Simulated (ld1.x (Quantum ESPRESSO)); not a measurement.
**How hard is this rhenium (Re) TM potential?**

rhenium (Re), norm-conserving Troullier–Martins (Kleinman–Bylander form), made with ld1.x (Quantum ESPRESSO) 7.5 (revPBE, scalar-relativistic). Core [Kr] 4d10 4f14 5s2, reference 5p6 5d5 6s0 6p0 (charge +2). Waves: 5p (bound): rc 1.65 bohr; 5d (bound): rc 2.30 bohr; 6s (bound, empty): rc 1.95 bohr. Local part: the s channel. Core correction: Bessel-smoothed model core inside 0.80 bohr.

The pseudo-atom Hamiltonian at the reference potential is diagonalised in spherical Bessel functions j_l(qr) that vanish at 20 bohr, with q² up to the cutoff. All-electron valence levels (Ry): 5p -4.6728, 6p -0.9774, 5d -1.5671, 6s -1.4632.

Question: How do the lowest levels (Ry) of each channel move with the cutoff, and are there ghosts?

Answer:

| cutoff (Ry) | p #1 | p #2 | p #3 | d #1 | s #1 | s #2 | f #1 | f #2 | Σ f·Δε (mRy) |
| --- | --- | --- | --- | --- | --- | --- | --- | --- | --- |
| 8 | -3.6610 | -0.8561 | -0.3667 | -1.0390 | -1.3960 | -0.5381 | -0.3138 | -0.1729 | 8711.0 |
| 12 | -4.3923 | -0.9039 | -0.3812 | -1.2703 | -1.4232 | -0.5493 | -0.3140 | -0.1730 | 3166.6 |
| 21 | -4.6552 | -0.9094 | -0.3828 | -1.5360 | -1.4589 | -0.5683 | -0.3144 | -0.1733 | 260.7 |
| 30 | -4.6594 | -0.9095 | -0.3828 | -1.5651 | -1.4599 | -0.5689 | -0.3144 | -0.1733 | 89.8 |
| 45 | -4.6715 | -0.9096 | -0.3829 | -1.5670 | -1.4622 | -0.5695 | -0.3145 | -0.1733 | 7.8 |
| 55 | -4.6724 | -0.9096 | -0.3829 | -1.5670 | -1.4626 | -0.5695 | -0.3145 | -0.1733 | 2.6 |
| 80 | -4.6727 | -0.9097 | -0.3829 | -1.5671 | -1.4629 | -0.5696 | -0.3145 | -0.1734 | 0.6 |
| 100 | -4.6728 | -0.9097 | -0.3829 | -1.5671 | -1.4632 | -0.5697 | -0.3145 | -0.1734 | 0.0 |
| 400 | -4.6728 | -0.9097 | -0.3829 | -1.5671 | -1.4632 | -0.5697 | -0.3145 | -0.1734 | 0.0 |

Result: no extra level below or beside the all-electron valence levels (p, d, s, f tested); 10 mRy is reached at 45 Ry and 1 mRy at 80 Ry.

Cost: the run behind this took 1.8 s on one thread (processor not recorded).
